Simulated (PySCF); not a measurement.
Input for PySCF:
```python
from pyscf import gto, scf, dft, solvent

mol = gto.Mole()
mol.atom = '''
    C    -1.151109    0.239213   -0.185845
    C     0.278001    0.186596    0.161568
    O     1.162417   -0.562934    0.035667
    H    -1.355936    1.078802   -0.859213
    H    -1.770678    0.393133    0.703928
    H    -1.418440   -0.709643   -0.672822
    H     0.484369    1.186324    0.688430
'''
mol.basis = '6-31g'
mol.charge = 1
mol.spin = 1
mol.verbose = 4
mol.build()

mf = dft.UKS(mol)
mf.xc = 'b3lyp'
mf = mf.PCM()
mf.with_solvent.method = 'C-PCM'
mf.with_solvent.eps = 46.826
mf.kernel()
mf.analyze()
```

Problem. What is the computed <S^2> (B3LYP/6-31G, C-PCM(dimethylsulfoxide) (PySCF))?

Solution. 0.757

Problem. Estimate the HOMO energy that B3LYP/6-31G, C-PCM(dimethylsulfoxide) returns for this input.

Solution. -11.12 eV

These values belong to the state on which the SCF converged, which isn't shown to be the lowest.
